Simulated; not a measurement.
Results of a calculation; reference values are marked as such.
Lr2+, configuration [Xe] 4f14 5d10 5f14 6s1.75 6p6 7s1.25 (fractional occupations, a model configuration). Code: a radial shooting solver on a logarithmic mesh with Libxc functionals. Model: scalar-relativistic Kohn-Sham, PBE, spin-polarised, spherical densities, point nucleus; open shells are filled with parallel spins first (spin-orbit coupling, left out, can overturn this in heavy ions).

Normalised radial functions P(r) = r R(r), r in bohr:

r,6p down,5f up
0.001064,0.0039,0.0000
0.001239,0.0050,0.0000
0.001453,0.0064,0.0000
0.001706,0.0081,0.0000
0.001986,0.0103,0.0000
0.00233,0.0131,0.0000
0.002713,0.0165,0.0000
0.003183,0.0209,0.0000
0.003706,0.0262,0.0000
0.004349,0.0330,0.0000
0.005104,0.0414,0.0000
0.005942,0.0511,0.0000
0.006973,0.0633,0.0001
0.008117,0.0769,0.0001
0.009526,0.0933,0.0002
0.01109,0.1107,0.0004
0.01301,0.1302,0.0007
0.01527,0.1498,0.0013
0.01778,0.1668,0.0022
0.02086,0.1804,0.0038
0.02429,0.1859,0.0063
0.0285,0.1799,0.0107
0.03318,0.1588,0.0173
0.03894,0.1172,0.0282
0.04569,0.0544,0.0451
0.0532,-0.0221,0.0691
0.06243,-0.1112,0.1053
0.07267,-0.1895,0.1527
0.08528,-0.2438,0.2181
0.09928,-0.2476,0.2947
0.1165,-0.1855,0.3861
0.1367,-0.0565,0.4783
0.1592,0.1040,0.5510
0.1868,0.2628,0.5896
0.2175,0.3459,0.5678
0.2552,0.3109,0.4632
0.2971,0.1504,0.2790
0.3486,-0.1088,0.0067
0.4091,-0.3646,-0.3137
0.4763,-0.5010,-0.6171
0.5589,-0.4558,-0.8823
0.6507,-0.2272,-1.0432
0.7635,0.1405,-1.0990
0.8889,0.5077,-1.0536
1.043,0.8088,-0.9308
1.224,0.9593,-0.7665
1.425,0.9537,-0.6006
1.672,0.8249,-0.4377
1.947,0.6383,-0.3061
2.285,0.4316,-0.1971
2.66,0.2644,-0.1213
3.121,0.1378,-0.0670
3.663,0.0613,-0.0333
4.264,0.0240,-0.0153
5.004,0.0073,-0.0058
5.825,0.0019,-0.0020
6.836,0.0003,-0.0005
7.958,0.0000,-0.0001
9.339,0.0000,0.0000

6p down: eigenvalue -47.225 eV, 4 radial nodes at r = 0.0510, 0.145, 0.327, 0.721 bohr, <r> = 1.49 bohr, 90 % of the charge inside 2.15 bohr. 5f up: eigenvalue -29.863 eV, 1 radial node at r = 0.350 bohr, <r> = 0.982 bohr, 90 % of the charge inside 1.55 bohr.

The run behind this took 0.54 s (wall time) on one thread (processor not recorded).
